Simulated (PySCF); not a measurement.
A species of formula C5H8N2O2Si has this rotational fingerprint, computed with PBE0/pcSseg-1 in PySCF (dipole) on a GFN2-xTB geometry, gas phase:

- Rotational constants: A = 1612, B = 835.4, C = 574.6 MHz
- Dipole components: |μa| = 0.57 D, |μb| = 0.91 D, |μc| = 2.21 D
- Inertial defect: -38.90 u·Å²
- κ: -0.50

Task: Which structure is it? (One computed conformer of each.)
A. `[CH3:1][O:2][C:3](=[O:4])[c:5]1[cH:6][n:7][cH:8][n:9]1[SiH3:10]` with C1–O2–C3–O4 0°, O2–C3–C5–C6 0°
B. `[CH3:1]/[C:2]([C:3]#[N:4])=[N:5]/[SiH2:6][CH2:7][C:8](=[O:9])[OH:10]` with C2–N5–Si6–C7 127°, N5–Si6–C7–C8 166°, Si6–C7–C8–O9 -89°, C7–C8–O10–H -177°
C. `[H]/[N:4]=[CH:3]\[C:2](=[CH2:1])[O:5][Si@H:6]([C:7]#[N:8])[O:9][CH3:10]` with C1–C2–C3–N4 179°, C1–C2–O5–Si6 115°, C2–O5–Si6–C7 -155°, O5–Si6–O9–C10 168°
D. `[CH2:1]=[CH:2][c:3]1[n:4][c:5]([CH2:6][O:7][SiH3:8])[n:9][o:10]1` with C1–C2–C3–N4 2°, N4–C5–C6–O7 -41°, C5–C6–O7–Si8 33°
E. `[CH2:1]=[CH:2][c:3]1[n:4][c:5]([O:6][CH2:7][SiH3:8])[n:9][o:10]1` with C1–C2–C3–N4 -179°, N4–C5–O6–C7 180°, C5–O6–C7–Si8 180°

Result: C. It is [H]/N=C\C(=C)O[Si@H](C#N)OC, an asymmetric top, point group C1. The candidates at the same level (rigid rotor, commonest isotopes):

| SMILES | A (MHz) | B (MHz) | C (MHz) | μa (D) | μb (D) | μc (D) | Δ (u·Å²) | point group | rotor |
| --- | --- | --- | --- | --- | --- | --- | --- | --- | --- |
| [H]/N=C\C(=C)O[Si@H](C#N)OC | 1612 | 835.4 | 574.6 | 0.57 | 0.91 | 2.21 | -38.90 | C1 | asymmetric top |
| C=Cc1nc(CO[SiH3])no1 | 1811 | 861.0 | 602.3 | 2.30 | 1.76 | 0.82 | -26.95 | C1 | asymmetric top |
| COC(=O)c1cncn1[SiH3] | 1808 | 996.5 | 650.4 | 2.56 | 1.11 | 0.00 | -9.72 | Cs | asymmetric top |
| C/C(C#N)=N/[SiH2]CC(=O)O | 2639 | 478.7 | 432.2 | 1.20 | 1.14 | 1.19 | -77.93 | C1 | near-prolate asymmetric top |
| C=Cc1nc(OC[SiH3])no1 | 6126 | 440.3 | 413.8 | 0.80 | 0.37 | 0.02 | -8.95 | – | near-prolate asymmetric top |

`COC(=O)c1cncn1[SiH3]` has B 19 % too high; `C/C(C#N)=N/[SiH2]CC(=O)O` has A 64 % too high; `C=Cc1nc(CO[SiH3])no1` has A 12 % too high; `C=Cc1nc(OC[SiH3])no1` has A 280 % too high. No structure here is proved a minimum.

Cost: 5 timed runs behind this (PBE0/pcSseg-1 NMR shielding; inputs of 18 atoms) took 41 to 87 s of wall time each (median 49 s), on one thread of various Arm Neoverse processors. The hosts were shared with other jobs, which can slow a run.
